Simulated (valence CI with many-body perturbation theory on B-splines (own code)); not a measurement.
# Fl11+: E2, M1 decay

Calculated by valence CI with perturbative core correlation (CI+MBPT): three valence electrons over a frozen Dirac-Fock core [Rn] 5f14, radial functions for each j: 9 s, 9 p, 10 d, 8 f, 5 g, 3 h, 1 i, with the one-electron correlation potential Σ1, the two-electron term Σ2, the three-electron term Σ3, Breit, model QED; selected CI, second order for the rest, scaled by the run's own slope (own B-spline code, finite nucleus).

No measured levels were compared; by estimate terms of the open shell hold to 2 to 4 % of their energy, and close levels can change places. Core correlation moves these levels by up to 14000 cm⁻¹, and in measured spectra 5 to 20 % of such shifts remained as error; rates that hang on mixing are uncertain with them. The list stops below the first excitations out of the core. The start configuration was taken from a lighter ion of the sequence.

Lines 1 to 50 of 119 in falling wavelength, among levels below 348700 cm⁻¹, chosen from the decays that carry over 1 % of a level's rate. Wavelengths and rates use the calculated energies, so an error of 2000 cm⁻¹ moves a line at 9460 Å by 19 % and its rate by three times that or more. Electric multipoles are in the length gauge, E1 and E2 with the static RPA response of the core. Weak lines are less certain than strong ones. Lines between different terms over intervals too small for the method are left out, as are lines whose strength nearly cancels.

Levels are named by their leading jj configuration (3d3/2^4 stands for four electrons in 3d with j = 3/2), which in mixed levels can hold well under half, so a name can repeat and another be missing. Letters in brackets count levels of one name in rising energy.

| λ vac (Å) | Upper | Lower | Type | A (s⁻¹) | Branch % |
| --- | --- | --- | --- | --- | --- |
| 9460 | (6d3/2^2 6d5/2) J=7/2 | (6d3/2^2 6d5/2) J=5/2 [a] | M1 | 1.74e+01 | 80.5 |
| 4304 | (6d3/2^2 6d5/2) J=5/2 [b] | (6d3/2^2 6d5/2) J=7/2 | M1 | 1.27e+01 | 3.7 |
| 4297 | (6d3/2 6d5/2^2) J=7/2 [b] | (6d3/2 6d5/2^2) J=7/2 [a] | M1 | 2.79e+01 | 2.3 |
| 3736 | (6d3/2 6d5/2^2) J=3/2 [a] | (6d3/2^2 6d5/2) J=5/2 [b] | M1 | 5.34e+01 | 1.2 |
| 3637 | (6d5/2^3) J=3/2 | (6d3/2 6d5/2^2) J=3/2 [b] | M1 | 8.67e+01 | 1.9 |
| 3606 | (6d3/2^2 6d5/2) J=5/2 [b] | (6d3/2^2 6d5/2) J=3/2 | M1 | 8.23e+01 | 24.3 |
| 3234 | (6d3/2 6d5/2^2) J=3/2 [b] | (6d3/2 6d5/2^2) J=1/2 | M1 | 8.84e+01 | 3.1 |
| 3095 | (6d3/2 6d5/2^2) J=5/2 [a] | (6d3/2^2 6d5/2) J=5/2 [b] | M1 | 3.70e+02 | 16.5 |
| 3084 | (6d3/2 6d5/2^2) J=3/2 [b] | (6d3/2 6d5/2^2) J=3/2 [a] | M1 | 1.30e+02 | 4.5 |
| 2963 | (6d3/2 6d5/2 7s) J=3/2 [a] | (6d3/2^2 7s) J=1/2 | M1 | 4.67e+02 | 1.1 |
| 2958 | (6d3/2^2 6d5/2) J=5/2 [b] | (6d3/2^2 6d5/2) J=5/2 [a] | M1 | 2.13e+01 | 6.3 |
| 2585 | (6d5/2^3) J=5/2 | (6d3/2 6d5/2^2) J=3/2 [b] | M1 | 2.33e+02 | 3.6 |
| 2545 | (6d3/2 6d5/2^2) J=5/2 [b] | (6d3/2^2 6d5/2) J=5/2 [b] | M1 | 4.95e+02 | 34.3 |
| 2460 | (6d5/2^3) J=9/2 | (6d3/2 6d5/2^2) J=11/2 | M1 | 1.40e+02 | 3.1 |
| 2437 | (6d3/2 6d5/2^2) J=7/2 [a] | (6d3/2^2 6d5/2) J=7/2 | M1 | 6.64e+02 | 18.1 |
| 2435 | (6d3/2 6d5/2^2) J=7/2 [b] | (6d3/2^2 6d5/2) J=5/2 [b] | M1 | 1.28e+02 | 10.7 |
| 2403 | (6d3/2^2 6d5/2) J=5/2 [a] | (6d3/2^3) J=3/2 | M1 | 1.84e+03 | 100.0 |
| 2366 | (6d3/2 6d5/2 7s) J=7/2 [a] | (6d3/2^2 7s) J=5/2 | M1 | 1.79e+03 | 4.5 |
| 2237 | (6d3/2 6d5/2^2) J=9/2 | (6d3/2^2 6d5/2) J=9/2 | M1 | 1.29e+03 | 61.5 |
| 2184 | (6d3/2 6d5/2^2) J=9/2 | (6d3/2^2 6d5/2) J=7/2 | M1 | 7.99e+02 | 38.2 |
| 2110 | (6d5/2^3) J=3/2 | (6d3/2 6d5/2^2) J=5/2 [b] | M1 | 1.84e+02 | 4.0 |
| 2096 | (6d3/2^2 6d5/2) J=3/2 | (6d3/2^3) J=3/2 | M1 | 1.48e+03 | 99.6 |
| 2024 | (6d3/2 6d5/2^2) J=3/2 [a] | (6d3/2^2 6d5/2) J=1/2 | M1 | 4.65e+02 | 10.2 |
| 1964 | (6d3/2 6d5/2^2) J=1/2 | (6d3/2^2 6d5/2) J=1/2 | M1 | 2.60e+03 | 92.5 |
| 1963 | (6d5/2^3) J=9/2 | (6d3/2 6d5/2^2) J=9/2 | M1 | 1.79e+03 | 39.3 |
| 1938 | (6d3/2 6d5/2^2) J=7/2 [a] | (6d3/2^2 6d5/2) J=5/2 [a] | M1 | 2.99e+03 | 81.7 |
| 1916 | (6d3/2^2 6d5/2) J=7/2 | (6d3/2^3) J=3/2 | E2 | 4.22e+00 | 19.5 |
| 1895 | (6d3/2^2 6d5/2) J=1/2 | (6d3/2^3) J=3/2 | M1 | 5.52e+02 | 95.5 |
| 1895 | (6d3/2^2 6d5/2) J=1/2 | (6d3/2^3) J=3/2 | E2 | 2.34e+01 | 4.0 |
| 1854 | (6d3/2 6d5/2 7s) J=5/2 [a] | (6d3/2^2 7s) J=3/2 | M1 | 1.84e+03 | 4.3 |
| 1839 | (6d5/2^3) J=3/2 | (6d3/2 6d5/2^2) J=5/2 [a] | M1 | 1.48e+03 | 31.8 |
| 1835 | (6d3/2 6d5/2^2) J=3/2 [a] | (6d3/2^2 6d5/2) J=3/2 | M1 | 2.73e+03 | 60.1 |
| 1818 | (6d3/2 6d5/2^2) J=11/2 | (6d3/2^2 6d5/2) J=9/2 | M1 | 8.96e+02 | 98.9 |
| 1800 | (6d3/2 6d5/2^2) J=5/2 [a] | (6d3/2^2 6d5/2) J=7/2 | M1 | 8.59e+01 | 3.8 |
| 1795 | (6d5/2^3) J=9/2 | (6d3/2 6d5/2^2) J=7/2 [a] | M1 | 2.57e+03 | 56.4 |
| 1786 | (6d3/2 6d5/2^2) J=1/2 | (6d3/2^2 6d5/2) J=3/2 | M1 | 1.59e+02 | 5.6 |
| 1760 | (6d5/2^3) J=5/2 | (6d3/2 6d5/2^2) J=7/2 [b] | M1 | 6.02e+02 | 9.3 |
| 1743 | (6d3/2 6d5/2 7s) J=5/2 [b] | (6d3/2^2 7s) J=5/2 | M1 | 1.06e+03 | 1.8 |
| 1712 | (6d5/2^3) J=3/2 | (6d3/2 6d5/2^2) J=1/2 | M1 | 1.07e+03 | 23.1 |
| 1707 | (6d5/2^3) J=5/2 | (6d3/2 6d5/2^2) J=5/2 [b] | M1 | 9.16e+02 | 14.2 |
| 1689 | (6d3/2 6d5/2^2) J=3/2 [b] | (6d3/2^2 6d5/2) J=5/2 [b] | M1 | 1.47e+03 | 51.3 |
| 1669 | (6d5/2^3) J=3/2 | (6d3/2 6d5/2^2) J=3/2 [a] | M1 | 1.66e+03 | 35.7 |
| 1666 | (6d3/2 6d5/2^2) J=5/2 [a] | (6d3/2^2 6d5/2) J=3/2 | M1 | 1.52e+03 | 67.5 |
| 1651 | (6d3/2 6d5/2^2) J=3/2 [a] | (6d3/2^2 6d5/2) J=5/2 [a] | M1 | 1.24e+03 | 27.2 |
| 1599 | (6d3/2 6d5/2^2) J=5/2 [b] | (6d3/2^2 6d5/2) J=7/2 | M1 | 7.58e+02 | 52.5 |
| 1581 | (6d3/2 6d5/2^2) J=7/2 [b] | (6d3/2^2 6d5/2) J=9/2 | M1 | 4.21e+02 | 35.3 |
| 1581 | (6d3/2 6d5/2^2) J=7/2 [b] | (6d3/2^2 6d5/2) J=9/2 | E2 | 2.54e+01 | 2.1 |
| 1555 | (6d3/2 6d5/2^2) J=7/2 [b] | (6d3/2^2 6d5/2) J=7/2 | M1 | 4.63e+02 | 38.8 |
| 1525 | (6d5/2^3) J=5/2 | (6d3/2 6d5/2^2) J=5/2 [a] | M1 | 1.66e+03 | 25.7 |
| 1513 | (6d3/2 6d5/2^2) J=5/2 [a] | (6d3/2^2 6d5/2) J=5/2 [a] | M1 | 2.15e+02 | 9.6 |

Run time: the run behind this took 2.2 min on one thread of Intel Xeon at 2.3 GHz. The host was shared, so the time is rough.
